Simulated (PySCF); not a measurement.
oxalic acid (C2H2O4), SMILES O=C(O)C(=O)O. Atoms are numbered in the order given.

```xyz
8

O     -0.9593    -1.4723     0.0000
C      0.1617    -0.7528     0.0000
O      1.2726    -1.2020     0.0000
C     -0.1617     0.7528     0.0000
O      0.9593     1.4723     0.0000
O     -1.2726     1.2020     0.0000
H     -0.6938    -2.4060     0.0000
H      0.6938     2.4060     0.0000
```
Charge 0, spin multiplicity 1.

The structure is a stationary point at ωB97X-D3(BJ)/def2-SVP. The values are those of a single conformer.

Two levels are set side by side: PBE/pcSseg-1 (PySCF) and KT2/pcSseg-1 (PySCF). GIAO shifts against H2O (¹⁷O), TMS (¹H), TMS (¹³C) at the same level; non-relativistic, no solvent, atoms listed together averaged. Differences are taken from unrounded values.

```
quantity                  KT2
----------------------  -----
δ(¹⁷O) of O1, O5 (ppm)  214.0
δ(¹³C) of C2, C4 (ppm)  151.4
δ(¹⁷O) of O3, O6 (ppm)  411.9
δ(¹H) of H7, H8 (ppm)    5.98
```

Problem. What does PBE give, and how far is it from KT2? (The exact figures need the calculation; the answer reports its results.)

Solution. 
```json
[
 {"quantity": "δ(¹⁷O) of O1, O5 (ppm)", "PBE": "227.2", "PBE minus KT2": "13.2"},
 {"quantity": "δ(¹³C) of C2, C4 (ppm)", "PBE": "158.6", "PBE minus KT2": "7.2"},
 {"quantity": "δ(¹⁷O) of O3, O6 (ppm)", "PBE": "437.5", "PBE minus KT2": "25.5"},
 {"quantity": "δ(¹H) of H7, H8 (ppm)", "PBE": "6.12", "PBE minus KT2": "0.14"}
]
```

Rough cost on one machine, each run with all the roots and properties that it gave: KT2 against PBE within a factor of 2.
